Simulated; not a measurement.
Task: The mean radii <r> (bohr) of the occupied orbitals of an atom or ion are listed with their occupations. All-electron calculation, Dirac Kohn-Sham, PBEsol, spin-unpolarised, spherical densities, finite nucleus; Fermi nuclear charge, rms radius of each element as measured or else 0.836 A^(1/3) + 0.57 fm. Program: a radial shooting solver on a logarithmic mesh with Libxc functionals.

orbital  occ.      <r>
1s1/2       2  0.01070
2s1/2       2  0.04395
2p1/2       2  0.03455
2p3/2       4  0.04706
3s1/2       2   0.1157
3p1/2       2   0.1074
3p3/2       4   0.1297
3d3/2       4   0.1109
3d5/2       6   0.1171
4s1/2       2   0.2487
4p1/2       2   0.2446
4p3/2       4   0.2860
4d3/2       4   0.2781
4d5/2       6   0.2894
4f5/2       6   0.2696
4f7/2       8   0.2749
5s1/2       2   0.4970
5p1/2       2   0.5074
5p3/2       4   0.5911
5d3/2       4   0.6328
5d5/2       6   0.6592
6s1/2       2    1.046
6p1/2       2    1.132
5f5/2       6   0.8088
6p3/2       4    1.377
5f7/2       7   0.8293
7s1/2       2    2.760
6d3/2       4    1.951
6d5/2       1    2.117
7p1/2       1    3.595

Name the element and its charge. Open shells, if any, fill j = l - 1/2 first.

Result: Z = 107, bohrium, charge 0: Bh in [Rn] 5f13 6d5 7s2 7p1. The 1s radius gives Z: for a bare nucleus <r> = (2 gamma + 1)/(2Z) with gamma = sqrt(1 - (Z/c)^2), 0.01051 bohr for Z = 107, and screening makes it slightly larger (0.01070 here). The occupations add up to 107, and the charge is Z minus that.

Time and hardware: the calculation behind this took 0.3 s (wall time) on one thread (processor not recorded).
